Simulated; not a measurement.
The nobelium ion No57+, configuration [Kr] 4d9. Method: Dirac Kohn-Sham, PBE, spin-unpolarised, spherical densities, point nucleus; open shells are shared between the two j in proportion to 2j + 1; computed with a radial shooting solver on a logarithmic mesh with Libxc functionals.

Spin-orbit splittings of the eigenvalues, e(l+1/2) - e(l-1/2), with zeta = 2 splitting/(2l+1) and mean radii in bohr:

shell  occ.  splitting (eV)  zeta (eV)  <r> j=l-1/2  <r> j=l+1/2
2p        6            6501       4334      0.03802      0.04973
3p        6            1568       1045       0.1159       0.1360
3d       10           297.0      118.8       0.1166       0.1223
4p        6           507.2      338.2       0.2492       0.2801
4d        9           96.32      38.53       0.2676       0.2757
5p        0           213.7      142.5       0.4427       0.4834

Cost: the run behind this took 0.13 s (wall time) on one thread (processor not recorded).
